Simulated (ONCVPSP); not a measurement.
# Building the ONCV potential for Cs (BLYP, scalar-relativistic).

ONCVPSP 4.0.1 input, shortened (lines: element, Z, core and valence counts, functional; n l f; lmax; l rc ep ncon nbas qcut; lloc lpopt rc5 dvloc0; l nproj debl; icmod fcfact rcfact), BLYP, scalar-relativistic:

```
  Cs 55.00    9    4  -106131      upf
    1    0    2.00
    2    0    2.00
    2    1    6.00
    3    0    2.00
    3    1    6.00
    3    2   10.00
    4    0    2.00
    4    1    6.00
    4    2   10.00
    5    0    2.00
    5    1    6.00
    6    0    0.75
    6    1    0.25
    2
    0    3.25    0.00    4    7    3.80
    1    2.90    0.00    3    6    4.70
    2    3.55    0.32    5   10    2.40
    4    5    2.10    3.00
    0    2    1.90
    1    2    2.30
    2    3    2.00
    3    2.00    1.55
```

In the d channel the program set the typed energies aside and used 0.050, 2.050, 4.050 Ha.

All-electron outer shells of the reference configuration (BLYP, scalar-relativistic, ld1.x):

```tsv
shell	level (eV)	outermost node (bohr)	outermost maximum (bohr)
4d	-74.29	0.33	0.72
5s	-26.84	0.82	1.54
5p	-13.58	0.89	1.79
6s	-2.20	2.11	4.62
6p	-0.78	2.61	6.72
```

What the tests gave:

```json
{
  "Cutoffs needed": "3.8 Ha and 6.5 Ha (the cutoffs (Ha) at which the residual kinetic energy of the hardest occupied pseudo-wave falls to 1 and 0.1 mHa per electron) The cutoffs count occupied waves only; projector 2 of the d channel, the hardest unoccupied one, needs 12 Ha at the loose tolerance.",
  "Ghost test": "no bound ghost flagged; no localised positive-energy state flagged",
  "Largest excitation error": "-231 meV (all-electron minus pseudo) for 5s1 5p6 6s1 6p0, out of 4 test configurations",
  "rms error of d²Exc/dni dnj": "3.87 mHa without and 0.56 mHa with the model core"
}
```

Generation and tests took about 8.3 s on one core of a shared server CPU.
